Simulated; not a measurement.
One elementary step

Start structure (CH$_{7}$GaO$_{2}$, singlet), relaxed at PBE0-D4/def2-TZVP:

```
11
angstrom
Ga -0.4808 -0.0597 0.4219
C 0.5927 1.5548 0.2473
O -2.1626 -0.1401 -0.1639
O 0.0175 -1.6059 1.1843
H 0.6035 -1.1145 -2.2068
H 0.6850 -1.6365 -1.6768
H 1.5436 1.3299 -0.2389
H 0.0574 2.2972 -0.3448
H 0.8070 1.9786 1.2303
H -2.5678 -0.9949 0.0001
H 0.9047 -1.6087 1.5472
```

The step: CH₅GaO₂ ([CH3][Ga]([OH])[OH]) + H₂ → GaH₃O₂ ([OH][GaH][OH]) + CH₄; bonds formed: Ga1–H6, C2–H5; bonds broken: Ga1–C2, H5–H6. Program: an electronic-structure code. Basis: def2-TZVPP and def2-QZVPP. Cores are frozen in the correlated methods. Filled d shells of the heavier atoms are correlated. The def2 sets are not built for correlating such inner shells, so the correlated values are less sure here. Extrapolation: Hartree–Fock as exp(−7.88 √X), correlation as X^−2.97. Energies below are by CCSD(T) at an estimated basis limit (MP2 extrapolated from triple and quadruple zeta, plus CCSD(T) − MP2 in triple zeta).

What are the electronic barrier and the energy of the step, from the start structure to the end structure? (An estimate is asked for; the value comes from the calculation.)

The calculation gives: Barrier 205.8 kJ/mol; step energy -29.5 kJ/mol (downhill); reverse barrier, their difference, 235.3 kJ/mol. Barrier and step energy count from the start structure, the reverse barrier from the end structure.

The saddle point: One imaginary mode of 1566i cm⁻¹.
| pair | start (Å) | saddle (Å) | end (Å) |
| --- | --- | --- | --- |
| Ga1–H6 | 2.87 | 1.78 | 1.55 |
| C2–H5 | 3.63 | 1.50 | 1.09 |
| Ga1–C2 | 1.95 | 2.14 | 3.21 |
| H5–H6 | 0.75 | 1.10 | 3.07 |

Zero-point energy (harmonic, PBE0-D4): ZPE is 196.9 kJ/mol at the start and 198.9 kJ/mol at the saddle, so the barrier goes from 205.8 to 207.7 kJ/mol.

T1 diagnostic: at most 0.014.

Labels in which every atom is bracketed show which atoms are joined, not bond orders.

For scale, one of the runs: CCSD(T)/def2-TZVPP, 239 basis functions, launched by `dft run in.yaml --threads 8 --pin off --events-out ev --progress --plain --max-ram 19148MiB`. Hardware: 8 CPU threads of an Arm Neoverse N1, shared host. Wall time 2.4 min; peak host memory 4.8 GiB.
